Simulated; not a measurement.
# CH9N2Si+: structure from calculated spectroscopic constants

These gas-phase data were calculated for one isomer of CH9N2Si+ at BLYP-D3(BJ)/def2-SVP (harmonic, unscaled wavenumbers; equilibrium rotational constants with average atomic masses):

* rotational constants: 5.338, 5.226, 3.143 GHz
* all wavenumbers above 1500 cm⁻¹: 3557, 3471, 3401, 3397, 3303, 3053, 3049, 2963, 2249, 1577, 1570

Candidates:

(1) `C[NH2+][SiH2]N`, a singlet
(2) `C[Si@H](N)[NH3+]`, a singlet

Q: Which structure fits?

A: Candidate (2). 5 modes lie between 3250 and 3800 cm⁻¹, one for each N–H bond, while (1) has 4.

The same quantities for all candidates:

|  | rotational constants (GHz) | wavenumbers above 1500 cm⁻¹ | E above the lowest, BLYP-D3(BJ)/def2-SVP (kcal/mol) |
| --- | --- | --- | --- |
| (1) | 9.231, 3.424, 2.85 | 3557, 3471, 3362, 3309, 3105, 3100, 2997, 2270, 2239, 1562 | 15.6 |
| (2) | 5.338, 5.226, 3.143 | 3557, 3471, 3401, 3397, 3303, 3053, 3049, 2963, 2249, 1577, 1570 | 0.0 |

Each candidate is one conformer. Programs: an electronic-structure code.

Timing: 4 timed runs behind this (inputs of 13 atoms) took 11 to 69 s of wall time each, on 2 threads of Intel Xeon Platinum 8488C (Sapphire Rapids). The hosts were shared, so the times are rough. The program was a development build.
